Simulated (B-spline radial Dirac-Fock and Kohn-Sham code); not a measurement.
## The N6-O45O45 Auger spectrum of Sg²⁺

System: Sg²⁺ in the configuration [Rn] 5f14 6d3 7s1 (predicted ground configuration).

The computed values come from a radial B-spline solver: ΔSCF Dirac-Fock with Breit, self-energy and vacuum polarisation, finite nucleus, configuration average. The two-hole levels come from diagonalising the Coulomb interaction among the jj configurations; intensities are independent-particle Coulomb rates. Kinetic energies are from the vacuum level. Correlation energy is missing from these numbers. Open outer shells are spectators and are not coupled to the holes.

```csv
kinetic energy (eV),J,leading jj holes (weight),leading LS term (weight),intensity (%)
298.0,0,O4O4 (0.99),¹S0 (0.51),0.6
304.8,2,O4O4 (0.99),³F2 (0.60),21.0
323.0,4,O4O5 (0.99),¹G4 (0.86),50.5
323.5,1,O4O5 (1.00),³P1 (1.00),0.3
324.6,2,O4O5 (0.99),³P2 (0.51),3.0
327.2,3,O4O5 (1.00),³F3 (1.00),10.0
339.9,0,O5O5 (0.99),³P0 (0.51),0.2
345.3,2,O5O5 (1.00),¹D2 (0.49),8.6
347.7,4,O5O5 (0.99),³F4 (0.86),5.9
```

The strongest line, by its leading LS label ¹G4, lies at 323.0 eV. The mean weight of the leading component is 0.99 in jj and 0.70 in LS coupling, so jj labels describe these levels better.

Run: 110 s of CPU time on 1 thread of Intel(R) Xeon(R) Platinum 8259CL CPU @ 2.50GHz (shared host), peak memory 0.70 GiB.
